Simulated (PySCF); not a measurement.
Simulated F 1s region for 2,3,3,3-tetrafluoropropene, `C=C(F)C(F)(F)F`, binding energy against the vacuum level.

Every computed line was given a Gaussian of 0.8 eV full width at half maximum and an area set by the number of equivalent atoms; the highest printed point is 100. Computed, not measured: delta-SCF UKS SCAN, pcX-2 on the ionised atom, pcseg-1 elsewhere, spin-free X2C (PySCF).

(binding energy (eV), intensity): (692.9, 0), (693.0, 0), (693.1, 1), (693.2, 2), (693.3, 4), (693.4, 7), (693.5, 12), (693.6, 20), (693.7, 32), (693.8, 46), (693.9, 63), (694.0, 79), (694.1, 92), (694.2, 99), (694.3, 100), (694.4, 93), (694.5, 80), (694.6, 64), (694.7, 47), (694.8, 31), (694.9, 20), (695.0, 11), (695.1, 6), (695.2, 3), (695.3, 1), (695.4, 1), (695.5, 0)

Count the maxima, the lines and the sites behind this envelope.

The curve has 1 maximum (at 694.3 eV). Under it lie 2 lines from 2 inequivalent fluorine sites. At this width some lines have no maximum of their own.

Decompose the envelope and assign each component. Numbering: `[CH2:1]=[C:2]([F:3])[C:4]([F:5])([F:6])[F:7]`.

```
position (eV)  relative area  line     atoms              environment
       694.03              1  F 1s        F3           vinyl fluorine
       694.32              3  F 1s  F5/F6/F7  fluorine of a CF3 group
```

What are the centre and the root-mean-square width of the whole band?

The area-weighted mean of the lines is 694.25 eV. Their own spread about it is 0.12 eV (rms) and each Gaussian has σ = 0.8/2.355 = 0.34 eV; the variances add, which gives 0.36 eV.

Lowest listed F 1s: F3, bonded to C. Highest, 0.29 eV above it: F5/F6/F7, bonded to C.

The curve has no shake-up lines and no vibrational structure. Topologically equivalent atoms share the value of their first member; where this conformer doesn't relate them by symmetry, their own values could differ. Isolated species at its PBE0-D3(BJ)/def2-SVP geometry, gas phase.

The run took 35 s wall on an Arm Neoverse V1 with one thread, no GPU (shared host).

Shape of the structure used: `[CH2:1]=[C:2]([F:3])[C:4]([F:5])([F:6])[F:7]`: C1–C2–C4–F5 -120°.
